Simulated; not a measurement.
Values are calculated unless marked as measured or tabulated.
Np II, 92 electrons, occupied as [Hg] 5f4 6p5.5 6d1 7s1 7p0.5 (fractional occupations, a model configuration).

Level of theory: scalar-relativistic Kohn-Sham, BLYP, spin-polarised, spherical densities, point nucleus; open shells are filled with parallel spins first (spin-orbit coupling, left out, can overturn this in heavy ions) (a radial shooting solver on a logarithmic mesh with Libxc functionals).

Energy parts (Ry):
total: -57536.0705
kinetic: 68086.9660
electron-nucleus: -145966.2747
Hartree: 21307.8000
exchange-correlation: -964.5618

Orbitals (lengths in bohr, moments of r in powers of bohr):
\begin{tabular}{lrrrr}
orbital & occ. & eigenvalue (Ry) & <1/r> & <r^2> \\ \hline
1s up & 1 & -8764.609 & 125.5 & 0.0002532 \\
1s down & 1 & -8764.606 & 125.5 & 0.0002532 \\
2s up & 1 & -1646.109 & 29.57 & 0.003780 \\
2s down & 1 & -1646.106 & 29.57 & 0.003780 \\
2p up & 3 & -1361.372 & 24.49 & 0.003405 \\
2p down & 3 & -1361.369 & 24.49 & 0.003405 \\
3s up & 1 & -417.6091 & 10.88 & 0.02422 \\
3s down & 1 & -417.5792 & 10.88 & 0.02422 \\
3p up & 3 & -338.8369 & 9.458 & 0.02611 \\
3p down & 3 & -338.8056 & 9.458 & 0.02611 \\
3d up & 5 & -271.9147 & 8.764 & 0.02176 \\
3d down & 5 & -271.8895 & 8.765 & 0.02176 \\
4s up & 1 & -107.6209 & 4.751 & 0.1116 \\
4s down & 1 & -107.5987 & 4.750 & 0.1116 \\
4p up & 3 & -81.91783 & 4.163 & 0.1308 \\
4p down & 3 & -81.89874 & 4.162 & 0.1308 \\
4d up & 5 & -56.53658 & 3.760 & 0.1425 \\
4d down & 5 & -56.51562 & 3.760 & 0.1425 \\
4f up & 7 & -29.77778 & 3.418 & 0.1412 \\
4f down & 7 & -29.74657 & 3.418 & 0.1411 \\
5s up & 1 & -24.61359 & 2.148 & 0.4763 \\
5s down & 1 & -24.51131 & 2.153 & 0.4747 \\
5p up & 3 & -16.63736 & 1.848 & 0.6080 \\
5p down & 3 & -16.50450 & 1.853 & 0.6053 \\
5d up & 5 & -8.36916 & 1.534 & 0.8449 \\
5d down & 5 & -8.20326 & 1.540 & 0.8399 \\
6s up & 1 & -4.36105 & 0.9237 & 2.278 \\
6s down & 1 & -4.16225 & 0.9201 & 2.295 \\
6p up & 3 & -2.42138 & 0.7358 & 3.468 \\
6p down & 2.5 & -2.24665 & 0.7282 & 3.535 \\
5f up & 4 & -0.99089 & 0.9764 & 2.280 \\
5f down & 0 & -0.80134 & 0.9696 & 2.376 \\
7s up & 1 & -0.79678 & 0.3541 & 14.01 \\
6d up & 1 & -0.71743 & 0.4625 & 8.741 \\
7s down & 0 & -0.69807 & 0.3463 & 14.69 \\
6d down & 0 & -0.59565 & 0.4468 & 9.410 \\
7p up & 0.5 & -0.45949 & 0.2663 & 24.48 \\
\end{tabular}

The highest occupied level is 7p up at -6.252 eV. The configuration is held as typed, so some empty levels lie below it. Summed over all electrons, <r^2> = 85.80 bohr^2, which gives a Langevin (diamagnetic) susceptibility term of -68 x 10^-6 cm^3/mol. Spin moment in Bohr magnetons: 7. The density falls to 0.001 e/bohr^3 at r = 4.96 bohr.

Timing: the run behind this needed 0.52 s of wall time on one thread (processor not recorded).
